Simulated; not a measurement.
Results at the PBE0-D4/def2-TZVP geometry: HOMO–LUMO gap (PBE0/def2-TZVPP) 9.73 eV; LUMO energy (PBE/def2-TZVPP) -0.24 eV; LUMO energy (B3LYP/def2-TZVPP) 0.37 eV.

Each molecule was computed in one conformer, which needn't be the lowest.

(1) Which molecule gave them?
A. `CCCCCCCC#N`
B. `[I][Zn][I]`
C. `FC(F)(F)CI`
D. `O=Nc1ccccc1`

Results:

(1) A. The others give `O=Nc1ccccc1`: 3.75, -3.74, -2.97; `[I][Zn][I]`: 5.93, -2.73, -2.19; `FC(F)(F)CI`: 6.47, -2.23, -1.58.

B3LYP here is the variant with VWN-RPA as its local correlation; programs differ in this.

Wall times of runs on species here: PBE0-D4/def2-TZVP vibrational analysis (3 runs), 38 s to 2.9 min each. They ran on 2 to 4 threads of AMD EPYC 7R13 or Arm Neoverse V2, plus one NVIDIA H100 GPU for one of the runs. Shared hosts and GPUs; development build.
